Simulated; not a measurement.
Cartesian coordinates (Å):
SMILES: [C](/[H])=C\C#N
```xyz
6

C     -1.1281    -0.4901    -0.1750
C     -0.0892     0.2812     0.0588
C      1.2557    -0.1783     0.0323
N      2.3623    -0.5142     0.0200
H     -2.2004    -0.3791    -0.2115
H     -0.2220     1.3420     0.2908
```
Charge 0, spin multiplicity 2.

Calculation: frozen-core CCSD(T)/cc-pVTZ // r2SCAN-D4/def2-TZVP.

* **HF energy**: -169.18155 Ha
* **MP2 correlation energy**: -0.58779 Ha

**Question.** Estimate the CCSD correlation energy, the (T) correction, the total energy and the T1 diagnostic.

**Answer.** 
| Property | Value |
|---|---|
| CCSD correlation energy | -0.62664 Ha |
| (T) correction | -0.03310 Ha |
| CCSD(T) total energy | -169.84129 Ha |
| T1 diagnostic | 0.048 |
